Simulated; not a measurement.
C3H9BO can be A, `CBCCO`, or B, `BCCOC`.

Isolated molecules relaxed with PBE0-D4/def2-TZVP; ΔE leaves out vibrations. CCSD(T)/CBS is the MP2 limit (def2-TZVPP, def2-QZVPP) plus CCSD(T) − MP2 in def2-TZVPP, frozen cores. DFT in def2-TZVPP. B3LYP here is the variant with VWN-RPA as its local correlation; programs differ in this. One conformer a species, not always the lowest.

(1) Which isomer does CCSD(T)/CBS put lower? Give the gap. (Best estimate.)

(2) Give E(B) − E(A) in kcal/mol with CCSD(T)/def2-TZVPP, CCSD/def2-TZVPP, PBE-D4, HF/def2-TZVPP, B3LYP, ωB97M-V, B2PLYP. (An estimate is asked.)

(3) Does the order hold for the free energy at 298.15 K (harmonic terms from PBE0-D4)? (Best estimate.)

Largest T1 diagnostic: 0.010.

Answers

(1) Computed: A, by 21.3 kcal/mol.

(2) The calculation gave: CCSD(T)/def2-TZVPP 20.6, CCSD/def2-TZVPP 20.4, PBE-D4 21.5, HF/def2-TZVPP 17.3, B3LYP 19.7, ωB97M-V 21.1, B2PLYP 20.2. None reverses the order clearly.

(3) The program gave: Yes: G(B) − G(A) = +20.7 kcal/mol, for one conformer each. Modes under 60 cm⁻¹, often nearly free rotors, make the harmonic entropy too high.

At CCSD(T), def2-SVP lies −3.2 kcal/mol from the extrapolated value and def2-TZVPP −0.8 kcal/mol. Leaving LDA and LC-ωPBE aside and taking each functional with its dispersion term where it has one, the values, not all of them listed here, spread over 2.1 kcal/mol, from BLYP-D4 to r2SCAN0-D4. LDA lies +0.8 kcal/mol from PBE without D4.

Wall-clock times of runs on species here (14 atoms): BLYP-D4/def2-TZVPP single point (2 runs), 1.9 s each; r2SCAN0-D4/def2-TZVPP single point (2 runs), 3.4 to 4 s each; wB97M-V/def2-TZVPP single point (2 runs), 8.5 to 10 s each; PBE0-D4/def2-TZVP vibrational analysis (2 runs), 2.5 to 3.1 min each. They ran on 4 threads of Intel Xeon at 2.6 GHz or virtual AMD Turin. The hosts were shared, and the program was a development build.
